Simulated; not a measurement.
`[SiH3]NC(Cl)=[Se]` + `[GeH3][SeH]` → `[SiH3][Se][GeH3]` + `NC(Cl)=[Se]` at 298.15 K and 1 bar (ligand exchange at the Si–N bond).

Computed with an electronic-structure code on PBE0-D4/def2-TZVP structures; ΔE is electronic, products minus reactants. CBS: MP2 limit from def2 TZ/QZ plus the TZ coupled-cluster correction, frozen cores. For Ge, Se outer-core shells are correlated without core-valence functions, which leaves a few kJ/mol of doubt a bond. Scalar relativity is left out up to krypton. One conformer a species, not always the lowest.

| species | CCSD(T)/CBS energy (Eh) | H − E (kJ/mol) | S (J/(mol·K)) |
| --- | --- | --- | --- |
| `[SiH3]NC(Cl)=[Se]` | -3244.72566 | 150.7 | 354.7 |
| `[GeH3][SeH]` | -4479.23116 | 96.5 | 300.6 |
| `[SiH3][Se][GeH3]` | -4769.53721 | 150.8 | 367.3 |
| `NC(Cl)=[Se]` | -2954.42713 | 104.5 | 307.8 |

H − E and S are ideal-gas, rigid-rotor, harmonic terms from PBE0-D4/def2-TZVP, for one conformer and one mirror image of each species. 1 Eh = 2625.50 kJ/mol, R = 8.31446 J/(mol·K).

**Question.** By hand: ΔE, ΔH, ΔS and ΔG.

**Answer.** ΔE = (-4769.53721) + (-2954.42713) − (-3244.72566) − (-4479.23116) = -0.00752 Eh = -19.7 kJ/mol. Δ(H − E) = 150.8 + 104.5 − 150.7 − 96.5 = 8.1, so ΔH = -11.6 kJ/mol. ΔS = 367.3 + 307.8 − 354.7 − 300.6 = 19.8 J/(mol·K). ΔG = -11.6 − 298.15 × (19.8)/1000 = -17.5 kJ/mol.

**Question.** By hand: the equilibrium constant, and the temperature at which ΔG would vanish if ΔH and ΔS stayed fixed.

**Answer.** log₁₀ K = −ΔG/(RT ln 10) = 3.1. ΔH and −TΔS have one sign here, so there is no such temperature.

TΔS isn't small against ΔH here. A doubt of 5 kJ/mol in ΔE shifts log₁₀ K by 0.9 here. Other conformers and mirror images would add mixing entropy, several J/(mol·K) or more a flexible species. Modes under 60 cm⁻¹, often nearly free rotors, make the harmonic entropy too high. These are equilibria of isolated gas molecules and say nothing of rates. Largest T1 diagnostic: 0.016 (customary marks: 0.02 for closed shells, 0.045 for open ones).

Wall-clock times of runs on species here (6 to 9 atoms): PBE0-D4/def2-TZVP relaxation (4 runs), 11 to 51 s each; PBE0-D4/def2-TZVP vibrational analysis (4 runs), 59 s to 2.8 min each. They ran on 2 to 4 threads of various AMD EPYC, Arm Neoverse and Intel Xeon processors (where recorded). Some hosts were shared, and the program was a development build.
